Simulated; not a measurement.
The gradient vanishes at this geometry of [H5Si2]+ (point group Cs).

```xyz
7

Si     1.2472    -0.1270    -0.0181
Si    -1.0946     0.1321    -0.0671
H      2.1966     0.9615     0.3548
H      1.9448    -1.4271    -0.2385
H     -1.3300    -0.2036     1.3761
H     -1.3527     1.5579    -0.3973
H     -1.6112    -0.8938    -1.0099
```
Charge +1, spin multiplicity 1.

Is this stationary point a minimum or a saddle point for PBE/def2-TZVP, restricted? Give the evidence from the Hessian.

Minimum. Harmonic wavenumbers (cm⁻¹): 83, 259, 335, 403, 575, 645, 756, 855, 877, 930, 2137, 2182, 2209, 2223, 2239.
